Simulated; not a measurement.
Lv I, configuration [Rn] 5f14 6d10 7s2 7p4 (a chosen configuration; the ground configuration is not known).

All-electron calculation, scalar-relativistic Kohn-Sham, PBEsol, spin-polarised, spherical densities, point nucleus; open shells are filled with parallel spins first (spin-orbit coupling, left out, can overturn this in heavy ions). Program: a radial shooting solver on a logarithmic mesh with Libxc functionals.

Energy parts (Ry):
total: -103790.3952
kinetic: 146719.6557
electron-nucleus: -285307.8954
Hartree: 36244.7322
exchange-correlation: -1446.8877

Orbitals (lengths in bohr, moments of r in powers of bohr; r(max) is where P^2 peaks):
| orbital | occ. | eigenvalue (Ry) | <1/r> | <r^2> | r(max) |
|---|---|---|---|---|---|
| 1s up | 1 | -15770.92 | 215.7 | 0.0001203 | 0.004633 |
| 1s down | 1 | -15770.92 | 215.7 | 0.0001203 | 0.004633 |
| 2s up | 1 | -3274.675 | 50.52 | 0.001746 | 0.03147 |
| 2s down | 1 | -3274.674 | 50.52 | 0.001746 | 0.03147 |
| 2p up | 3 | -2359.133 | 32.96 | 0.001945 | 0.03034 |
| 2p down | 3 | -2359.132 | 32.96 | 0.001945 | 0.03034 |
| 3s up | 1 | -884.9569 | 17.59 | 0.01153 | 0.09221 |
| 3s down | 1 | -884.9561 | 17.59 | 0.01153 | 0.09221 |
| 3p up | 3 | -642.7521 | 12.92 | 0.01457 | 0.1030 |
| 3p down | 3 | -642.7514 | 12.92 | 0.01457 | 0.1030 |
| 3d up | 5 | -513.1319 | 11.53 | 0.01255 | 0.08574 |
| 3d down | 5 | -513.1312 | 11.53 | 0.01255 | 0.08574 |
| 4s up | 1 | -257.9852 | 7.602 | 0.05154 | 0.2051 |
| 4s down | 1 | -257.9842 | 7.602 | 0.05154 | 0.2051 |
| 4p up | 3 | -180.0773 | 5.900 | 0.06806 | 0.2348 |
| 4p down | 3 | -180.0763 | 5.900 | 0.06806 | 0.2348 |
| 4d up | 5 | -130.8661 | 5.253 | 0.07359 | 0.2380 |
| 4d down | 5 | -130.8651 | 5.253 | 0.07359 | 0.2380 |
| 4f up | 7 | -86.56857 | 4.880 | 0.06588 | 0.1998 |
| 4f down | 7 | -86.56755 | 4.880 | 0.06588 | 0.1998 |
| 5s up | 1 | -69.96786 | 3.601 | 0.1961 | 0.4072 |
| 5s down | 1 | -69.96599 | 3.601 | 0.1961 | 0.4072 |
| 5p up | 3 | -43.86060 | 2.844 | 0.2725 | 0.4751 |
| 5p down | 3 | -43.85882 | 2.844 | 0.2725 | 0.4751 |
| 5d up | 5 | -25.67168 | 2.435 | 0.3462 | 0.5214 |
| 5d down | 5 | -25.66946 | 2.435 | 0.3462 | 0.5214 |
| 5f up | 7 | -9.21906 | 2.019 | 0.4737 | 0.5662 |
| 5f down | 7 | -9.21609 | 2.019 | 0.4736 | 0.5662 |
| 6s up | 1 | -14.29417 | 1.671 | 0.7753 | 0.7940 |
| 6s down | 1 | -14.28938 | 1.671 | 0.7754 | 0.7940 |
| 6p up | 3 | -6.92284 | 1.263 | 1.232 | 0.9737 |
| 6p down | 3 | -6.91848 | 1.264 | 1.231 | 0.9739 |
| 6d up | 5 | -1.93530 | 0.9191 | 2.269 | 1.216 |
| 6d down | 5 | -1.91871 | 0.9242 | 2.236 | 1.215 |
| 7s up | 1 | -1.64109 | 0.6646 | 4.244 | 1.727 |
| 7s down | 1 | -1.58988 | 0.6724 | 4.162 | 1.716 |
| 7p up | 3 | -0.41630 | 0.4156 | 10.40 | 2.508 |
| 7p down | 1 | -0.33447 | 0.4127 | 10.84 | 2.488 |

The highest occupied level is 7p down at -4.551 eV. Summed over all electrons, <r^2> = 96.46 bohr^2, which gives a Langevin (diamagnetic) susceptibility term of -76.4 x 10^-6 cm^3/mol. Spin moment in Bohr magnetons: 2. The density falls to 0.001 e/bohr^3 at r = 4.89 bohr.

The run behind this took 0.6 s of wall time on one thread (processor not recorded).
